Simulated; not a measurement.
Neutral protactinium, 91 electrons, occupied as [Rn] 5f2 6d1 7s2 (the NIST ground configuration).

All-electron calculation, Dirac Kohn-Sham, AM05, spin-unpolarised, spherical densities, point nucleus; open shells fill j = l - 1/2 first. Program: a radial shooting solver on a logarithmic mesh with Libxc functionals.

Energy parts (eV):
| part | energy |
|---|---|
| total | -742568.82 |
| kinetic | 905720.40 |
| electron-nucleus | -1913581.51 |
| Hartree | 277697.79 |
| exchange-correlation | -12405.50 |

Orbitals (lengths in bohr, moments of r in powers of bohr):
| orbital | occ. | eigenvalue (eV) | <r> |
|---|---|---|---|
| 1s1/2 | 2 | -112715.0 | 0.01387 |
| 2s1/2 | 2 | -20963.44 | 0.05747 |
| 2p1/2 | 2 | -20205.28 | 0.04662 |
| 2p3/2 | 4 | -16581.96 | 0.05671 |
| 3s1/2 | 2 | -5270.108 | 0.1496 |
| 3p1/2 | 2 | -4926.354 | 0.1407 |
| 3p3/2 | 4 | -4094.026 | 0.1589 |
| 3d3/2 | 4 | -3548.422 | 0.1370 |
| 3d5/2 | 6 | -3378.540 | 0.1424 |
| 4s1/2 | 2 | -1331.212 | 0.3258 |
| 4p1/2 | 2 | -1177.168 | 0.3243 |
| 4p3/2 | 4 | -961.1760 | 0.3608 |
| 4d3/2 | 4 | -715.4206 | 0.3580 |
| 4d5/2 | 6 | -675.5879 | 0.3690 |
| 4f5/2 | 6 | -352.6021 | 0.3597 |
| 4f7/2 | 8 | -342.3324 | 0.3652 |
| 5s1/2 | 2 | -292.7854 | 0.6824 |
| 5p1/2 | 2 | -233.5480 | 0.7114 |
| 5p3/2 | 4 | -183.0551 | 0.7912 |
| 5d3/2 | 4 | -96.6277 | 0.8918 |
| 5d5/2 | 6 | -89.1950 | 0.9205 |
| 6s1/2 | 2 | -45.2343 | 1.512 |
| 6p1/2 | 2 | -28.3224 | 1.697 |
| 6p3/2 | 4 | -20.1276 | 1.939 |
| 7s1/2 | 2 | -4.0614 | 4.145 |
| 6d3/2 | 1 | -2.5109 | 3.238 |
| 5f5/2 | 2 | -2.3932 | 1.600 |
| 6d5/2 | 0 | -2.0527 | 3.462 |
| 5f7/2 | 0 | -1.7008 | 1.672 |
| 7p1/2 | 0 | -1.4926 | 5.516 |
| 7p3/2 | 0 | -0.9487 | 6.522 |

The highest occupied level is 5f5/2 at -2.393 eV. Summed over all electrons, <r^2> = 106.2 bohr^2, which gives a Langevin (diamagnetic) susceptibility term of -84.1 x 10^-6 cm^3/mol. For comparison, the ionisation energy in NIST's Atomic Spectra Database is 5.9 eV (semi-empirical). In exact Kohn-Sham theory the highest level is minus the ionisation energy, but local and semilocal functionals leave it too shallow, through self-interaction and a potential that decays too fast; potentials with the right tail come closer.

Beside tabulated values, note that spin-unpolarised runs miss the spin-polarisation part of the exchange energy of open shells.

Run time: the calculation behind this took 0.25 s of wall time on one thread (processor not recorded).
